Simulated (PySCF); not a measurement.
CHN, charge -1, doublet, at the geometry optimised at the base level (a state made from the parent by changing its charge; the spin is typed, not shown lowest) (in this run its highest filled SCF level lies above zero, so its values depend strongly on the basis, on diffuse functions most of all). Base run: PBE0/6-31G, frequencies run with PySCF.

The PySCF input:
```python
from pyscf import gto, scf, dft
from pyscf.hessian import thermo

mol = gto.M(
    atom='''
C    -0.480514    0.309433   -0.081653
N     0.627714   -0.222669    0.073340
H    -1.510914   -0.297914   -0.023459
''',
    basis='6-31g',
    charge=-1,
    spin=1,
    verbose=3,
)

mf = dft.UKS(mol)
mf.xc = 'pbe0'
mf.kernel()
hess = mf.Hessian().kernel()
freq = thermo.harmonic_analysis(mf.mol, hess)
print('frequencies / cm-1', freq['freq_wavenumber'].round(1))
th = thermo.thermo(mf, freq['freq_au'], 298.15, 101325)
thermo.dump_thermo(mf.mol, th)
```

The base run was repeated with changes; each row names its change, and settings that it needs were set with it.

```csv
change,"lowest frequency (cm⁻¹, imaginary negative)",highest frequency (cm⁻¹),ZPE (kcal/mol),G - E (kcal/mol),S (cal/mol/K),symmetry number
base,982,1954,6.63,-6.97,53.7,1
"geometry = the start, not optimised at this level",983,1941,6.55,-7.05,53.7,1
"geometry = optimised, then displaced by 0.05 Å",861,2892,8.18,-5.26,53.2,1
grids.level = 1,981,1955,6.64,-6.97,53.7,1
grids.level = 5,982,1954,6.64,-6.97,53.7,1
temperature (K) = 600,982,1954,6.63,-24.22,60.1,1
temperature (K) = 200,982,1954,6.63,-1.86,50.4,1
"basis, same geometry = cc-pVDZ",858,2012,6.47,-7.14,53.7,1
"basis, same geometry = STO-3G",1146,2192,7.56,-6.04,53.6,1
```

Harmonic values, unscaled, for an ideal gas; the base geometry was optimised at the base level, and rows that don't name a geometry use it.

Open shells are given as the SCF converged; they aren't shown to be the lowest states, and a large step between rows can be another state.
